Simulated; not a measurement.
Program: an electronic-structure code. Geometries: PBE0-D4/def2-TZVP. ΔE: electronic, gas phase. CBS: MP2 limit from def2 TZ/QZ plus the TZ coupled-cluster correction, frozen cores. Each species was taken in one conformer, which may not be the lowest.

Consider the formal exchange of groups at a C–Si bond: `C[SiH](F)O[SiH2]O` + `OB([SiH3])Cl` → `C[SiH2]B(O)Cl` + `O[SiH2]O[SiH2]F`.

| species | CCSD(T)/CBS(def2) energy (Eh) |
| --- | --- |
| `C[SiH](F)O[SiH2]O` | -870.80254 |
| `OB([SiH3])Cl` | -851.31256 |
| `C[SiH2]B(O)Cl` | -890.58689 |
| `O[SiH2]O[SiH2]F` | -831.52000 |

Problem. Work out ΔE.

Solution. ΔE = (-890.58689) + (-831.52000) − (-870.80254) − (-851.31256) = 0.00821 Eh = +5.2 kcal/mol.

Largest T1 diagnostic among the species: 0.013.

Wall-clock times of runs on species here: PBE0-D4/def2-TZVP vibrational analysis (2 runs), 1.8 to 2 min each. They ran on 2 to 4 threads of Arm Neoverse V1 or Arm Neoverse V2. Shared hosts; development build.
